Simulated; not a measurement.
Reactions of C3H7NOS (`NC(S)CC=O`).

Isolated molecules relaxed with PBE0-D4/def2-TZVP; ΔE leaves out vibrations. CCSD(T)/CBS adds triple-zeta CCSD(T) − MP2 to the extrapolated MP2 energy (def2 sets, frozen cores). This one scheme is used for every species. DFT in def2-TZVPP. Each species was taken in one conformer, which may not be the lowest.

| reaction | PBE-D4 (kJ/mol) | ωB97M-V (kJ/mol) | HF/CBS(def2) (kJ/mol) | MP2/CBS(def2) (kJ/mol) | CCSD(T)/CBS(def2) (kJ/mol) |
| --- | --- | --- | --- | --- | --- |
| `NC(S)CC=O` + `[CH]1=[N][AlH]1` → `O=C[C]1=[N][AlH]1` + `CC(N)S` | -15 | -16 | -25 | -17 | -17 |
| `NC(S)CC=O` + `OB(O)S` → `O=COB(O)S` + `CC(N)S` | -39 | -36 | -39 | -29 | -31 |
| `NC(S)CC=O` + NH₃ → `NC(N)S` + acetaldehyde | 7 | 10 | 1 | 20 | 16 |
| `NC(S)CC=O` + `OCO` → `O=CCOCO` + `NCS` | 52 | 50 | 37 | 65 | 56 |
| `NC(S)CC=O` + H–F → `NC(F)S` + acetaldehyde | 6 | 9 | -9 | 37 | 26 |

Largest T1 diagnostic: 0.019, for `[CH]1=[N][AlH]1`.

Wall-clock times of runs on species here: PBE0-D4/def2-TZVP vibrational analysis (11 runs), 1.2 s to 3.2 min each. They ran on 2 to 4 threads of various AMD EPYC and Arm Neoverse processors (where recorded). Some shared hosts; development build.
